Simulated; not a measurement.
Cartesian coordinates (Å):
SMILES: [c-]1occc1
```xyz
8

C      0.1311     1.5175     0.5306
C      0.9921     0.5397     0.0547
C      0.2716    -0.6580    -0.2770
C     -1.0294    -0.3894     0.0053
O     -1.1476     0.8828     0.4827
H      2.0611     0.6753    -0.0479
H      0.6536    -1.5915    -0.6694
H     -1.9325    -0.9766    -0.0789
```
Charge -1, spin multiplicity 1.

Level of theory: frozen-core CCSD(T)/aug-cc-pVTZ // B3LYP-D3(BJ)/def2-TZVPD.

The HF energy is -228.06318 Ha and the MP2 correlation energy is -0.89685 Ha.

Problem. Estimate the CCSD correlation energy, the (T) correction, the total energy and the T1 diagnostic.

Solution. 
```
Item                             Value
-----------------------  -------------
CCSD correlation energy    -0.90380 Ha
(T) correction             -0.04999 Ha
CCSD(T) total energy     -229.01697 Ha
T1 diagnostic                    0.018
```
